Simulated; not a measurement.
Input (PBE0/def2-QZVPP):
A basis named .json is the Basis Set Exchange file of that set.

Input:
```yaml
crystal:
  periodic: [false, false, false]
  atoms:
    - {symbol: B, position_ang: [-0.00000000, -0.00000000, -0.76882028]}
    - {symbol: N, position_ang: [0.00000000, 0.00000000, 0.54915734]}
basis:
  gaussian:
    orbitals: def2-QZVPP.json
hamiltonian:
  xc: {name: PBE0}
magnetization: {spin_polarized: true, initial_magnetization: 2}
```

End of the output:

```
integrals: 0.01 GiB planned
364 factors; their error is unknown
mean field: 0.29 GiB planned
mean field evaluation 1: about -2154.9771 eV, gradient 3.0e1 eV
mean field evaluation 2: about -2131.2615 eV, gradient 7.0e1 eV
mean field evaluation 4: about -2159.0285 eV, gradient 1.4e0 eV
mean field evaluation 8: about -2159.0469 eV, gradient 1.3e-1 eV
mean field evaluation 16: about -2159.0472 eV, gradient 3.9e-5 eV
mean field -2159.04722165 eV, -79.3435219410 hartree, gradient 3.9e-5 eV, S^2 2.005663; 1 other end points of the search recorded, 0 dependent functions left out
reference -2159.04724840 eV, -79.3435229239 hartree; 7, 5 occupied and 107, 109 virtual orbitals, 364 factors
Total energy: -2159.04724840 eV, -79.3435229239 hartree
```
